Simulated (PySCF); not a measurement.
Al(Cl)3(NH3) cation (AlCl3H3N), SMILES N.[Cl][Al]([Cl])[Cl] (of its parts, which are bonded in the computed structure), charge +1, multiplicity 2.

Coordinates come from a r2SCAN-D4/def2-SVP optimisation. The spin state was assumed, not searched. The isomer is the one that the SMILES or the coordinates give; other isomers of the formula were not compared.

Calculation: TDA-M06-2X/def2-SVPD (PySCF 2.14.0).

Vertical excitations; the highest root listed may be one member of a degenerate set. The molecule is in vacuum.

```
state    energy (eV)  λ (nm)      f                                                                 main pairs
-------  -----------  ------  -----  -------------------------------------------------------------------------
root 1          0.31    4001  0.001                 β HOMO−3→LUMO, β HOMO−2→LUMO, β HOMO→LUMO (degenerate set)
root 2          0.31    3998  0.001               β HOMO−2→LUMO, β HOMO−3→LUMO, β HOMO−1→LUMO (degenerate set)
root 3          0.74    1667  0.000                                                         β HOMO−4→LUMO 99 %
root 4          1.15    1078  0.052  β HOMO→LUMO, β HOMO−5→LUMO, β HOMO−1→LUMO, β HOMO−2→LUMO (degenerate set)
root 5          1.15    1078  0.052  β HOMO−1→LUMO, β HOMO−6→LUMO, β HOMO→LUMO, β HOMO−3→LUMO (degenerate set)
root 6          2.09     593  0.090                                β HOMO−6→LUMO, β HOMO→LUMO (degenerate set)
root 7          2.09     593  0.090                              β HOMO−5→LUMO, β HOMO−1→LUMO (degenerate set)
root 8          3.03     409  0.000                                                         β HOMO−7→LUMO 96 %
root 9          5.73     216  0.000                                                         β HOMO−8→LUMO 97 %
root 10         7.87     158  0.030               β HOMO→LUMO+1 49 %, β HOMO−1→LUMO+1 21 %, β HOMO→LUMO+2 12 %
```
Unrestricted roots are not spin-pure.
